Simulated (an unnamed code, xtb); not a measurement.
Relative energy of two isomers of C4H7ClSi

We compare I, `C#CC[Si@@H](C)Cl`, a singlet, with II, `C#C[Si](C)(C)Cl`, a singlet. Both are isolated molecules in the gas phase, relaxed with PBE-D3(BJ)/def2-SVP, each in the lowest conformer that the search found.

Runs give these differences E(II) − E(I): GFN2-xTB +23.6 kJ/mol; HF/STO-3G −64.8 kJ/mol (at GFN2-xTB geometries); r2SCAN-D4/def2-SVP −54.9 kJ/mol (at GFN2-xTB geometries).

Q: Estimate which is lower in electronic energy at CCSD(T)/def2-SVP + ΔMP2/def2-TZVPP, and by roughly how much.

A: The CCSD(T)/def2-SVP + ΔMP2/def2-TZVPP calculation puts structure II lower, by 64.8 kJ/mol.

The same difference at several levels:

| level | geometry | E(II) − E(I) (kJ/mol) | departure from the last row (kJ/mol) | job, with rough time for the two |
| --- | --- | --- | --- | --- |
| GFN2-xTB | GFN2-xTB | +23.6 | +88.4 | optimisation |
| HF/STO-3G | GFN2-xTB | −64.8 | 0.0 | single point, 0.36 s |
| r2SCAN-D4/def2-SVP | GFN2-xTB | −54.9 | +10.0 | single point, 2.5 s |
| PBE-D3(BJ)/def2-SVP | PBE-D3(BJ)/def2-SVP | −47.6 | +17.3 | optimisation, 15 s |
| HF/def2-SVP | PBE-D3(BJ)/def2-SVP | −56.5 | +8.3 | part of the CCSD(T) run |
| MP2/def2-SVP | PBE-D3(BJ)/def2-SVP | −58.1 | +6.7 | part of the CCSD(T) run |
| CCSD(T)/def2-SVP | PBE-D3(BJ)/def2-SVP | −55.6 | +9.2 | single point |
| CCSD(T)/def2-SVP + ΔMP2/def2-TZVPP | PBE-D3(BJ)/def2-SVP | −64.8 |  | single point, 28 s |

As drawn, II has 1 C–Si, 1 C–H in place of 1 C–C, 1 Si–H.

GFN2-xTB puts the two in the other order. The largest departure from CCSD(T)/def2-SVP + ΔMP2/def2-TZVPP is that of GFN2-xTB, 88.4 kJ/mol. The last row adds to CCSD(T) the change of the MP2 difference between the two basis sets, here −9.2 kJ/mol.

With thermal terms from frequencies at re-optimised GFN2-xTB minima (ideal gas, soft modes damped towards free rotors, one conformer each, 298.15 K, 1 atm): on the last row, ΔE + ΔZPE = −59.7, ΔH = −58.3, ΔG = −61.6 kJ/mol.

The correlated steps freeze 14 core orbitals. Mirror images aren't counted in ΔG. Programs: unnamed code, xtb 6.7.1; the last row on 2 threads of Intel(R) Xeon(R) 6975P-C (Granite Rapids) on a shared host.
